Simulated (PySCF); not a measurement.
C₂H₇AlCl₂O, singlet, geometry from GFN2-xTB (such geometries of metal compounds can be far from the true shape), atoms displaced at random by about 0.03 Å a coordinate. Base run: PBE/STO-3G, gradient (PySCF).

Here is a job for PySCF.
```python
from pyscf import gto, scf, dft

mol = gto.M(
    atom='''
Al    0.06749268   -0.83377741    0.06333944
H     1.07089682   -1.73627698   -0.63249471
Cl    0.29815034   -0.51490709    2.04503850
Cl   -1.82566143   -0.85038657   -0.76986195
C     2.02819810    1.02568144   -1.25424711
O     0.75639525    0.91809833   -0.69616777
C    -0.00297937    2.11864460   -0.51505408
H     2.63321825    1.73075267   -0.68377039
H     2.44316941    0.12447388   -1.34017037
H     1.94598247    1.47636722   -2.31851350
H    -0.14028441    2.56898749   -1.48536622
H     0.63513928    2.76743176    0.14030360
H    -0.89928650    1.90745166   -0.03956332
''',
    basis='sto-3g',
    verbose=4,
)

mf = dft.RKS(mol)
mf.xc = 'pbe'
mf.kernel()
g = mf.nuc_grad_method()
grad = g.kernel()
```

The coordinate followed is x of atom 10.

Variants of this job, named by their change:

```tsv
change	dE/dx (Eh/bohr)	net force (Eh/bohr)
base	-0.003802	0.000136
finite difference step (bohr) = 1e-5; conv_tol = 1e-11	-0.003810	-
finite difference step (bohr) = 0.01; conv_tol = 1e-11	-0.003810	-
density fitting = on; auxbasis_response = off	-0.003806	0.002050
conv_tol = 1e-6	-0.003801	0.000136
density fitting = on	-0.003802	0.000136
finite difference step (bohr) = 0.05; conv_tol = 1e-11	-0.003822	-
grids.level = 0; grid_response = on	-0.004108	0.000000
finite difference step (bohr) = 1e-4; conv_tol = 1e-11	-0.003810	-
finite difference step (bohr) = 0.2; conv_tol = 1e-11	-0.004004	-
grid_response = on	-0.003810	0.000000
grids.level = 5; grid_response = on	-0.003804	0.000000
```

The net force is zero for an exact gradient.
